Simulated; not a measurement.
Reaction (hydrogenolysis of the Al–Al bond): `[CH3][Al]([OH])[AlH2]` + H₂ → `[CH3][AlH][OH]` + `[AlH3]`

Calculated with an electronic-structure code (gas phase, PBE0-D4/def2-TZVP geometries, no zero-point term in ΔE). CCSD(T)/CBS is the MP2 limit (def2-TZVPP, def2-QZVPP) plus CCSD(T) − MP2 in def2-TZVPP, frozen cores. This one scheme is used for every species. DFT in def2-TZVPP. HSE06 is defined as in plane-wave codes. Each species was taken in one conformer, which may not be the lowest.

`[CH3][Al]([OH])[AlH2]`:

```xyz
10

C    -1.465    0.198   -1.182
Al    0.054   -0.445   -0.140
O     0.491   -2.068   -0.442
Al    1.386    0.962    1.600
H    -1.859   -0.584   -1.838
H    -2.278    0.538   -0.533
H    -1.185    1.054   -1.805
H     1.212   -2.514   -0.003
H     1.011    0.985    3.153
H     2.633    1.872    1.191
```

H₂:

```xyz
2

H     0.245    0.237   -0.152
H    -0.245   -0.237    0.152
```

`[CH3][AlH][OH]`:

Cartesian coordinates in Å:
```
C 0.808 -0.915 -0.342
Al -0.414 0.579 -0.140
O -1.051 0.873 1.409
H 0.398 -1.667 -1.024
H 1.015 -1.403 0.612
H 1.760 -0.592 -0.774
H -0.855 1.538 -1.328
H -1.660 1.587 1.587
```

`[AlH3]`:

```xyz
4

Al    0.000    0.000    0.000
H    -0.607   -0.178    1.454
H    -0.373   -1.030   -1.147
H     0.980    1.208   -0.308
```

| level | ΔE (eV) |
| --- | --- |
| r2SCAN-D4 | -0.15 |
| PBE0-D4 | -0.10 |
| r2SCAN0-D4 | -0.19 |
| ωB97M-V | -0.31 |
| HSE06 | -0.12 |
| CCSD(T)/def2-TZVPP | -0.19 |
| HF/def2-QZVPP | -0.46 |
| CCSD/CBS(def2) | -0.22 |

Question: What does CCSD(T)/CBS give? (Best estimate.)

Answer: Computed: -0.18 eV. The listed levels differ from it by 0.03, 0.08, -0.01, -0.13, 0.06, -0.01, -0.28, -0.04 eV.

Largest T1 diagnostic among the species: 0.012.

From r2SCAN to r2SCAN0 (25 % exact exchange), in def2-TZVPP and without D4, ΔE moves by −0.04 eV. The D4 term adds +0.05 eV with B3LYP and +0.03 eV with PBE0; it sums over pairs of atoms, weighted by their polarisabilities, and B3LYP, whose exchange is more repulsive, gets the larger term. Leaving LDA and LC-ωPBE aside and taking each functional with its dispersion term where it has one, the values, not all of them listed here, spread over 0.41 eV, from B97M-V to PBE-D4.

B3LYP here is the variant with VWN-RPA as its local correlation; programs differ in this.

CCSD(T)/CBS has its own doubt, a few kJ/mol and more with outer-core shells, so smaller differences from it don't rank the levels.

Wall times of runs on species here (2 to 10 atoms): PBE-D4/def2-TZVPP single point (4 runs), 0.1 to 3.6 s each; CCSD(T)/def2-QZVPP single point (2 runs), 0.15 to 4.9 s each; r2SCAN0-D4/def2-TZVPP single point (4 runs), 0.15 to 6.5 s each; wB97M-V/def2-TZVPP single point (4 runs), 0.15 to 16 s each; CCSD(T)/def2-TZVPP single point (4 runs), 0.1 to 96 s each; PBE0-D4/def2-TZVP vibrational analysis (4 runs), 0.15 s to 2.6 min each. They ran on 2 threads of Arm Neoverse V1 (where recorded). Some hosts were shared, and the program was a development build.
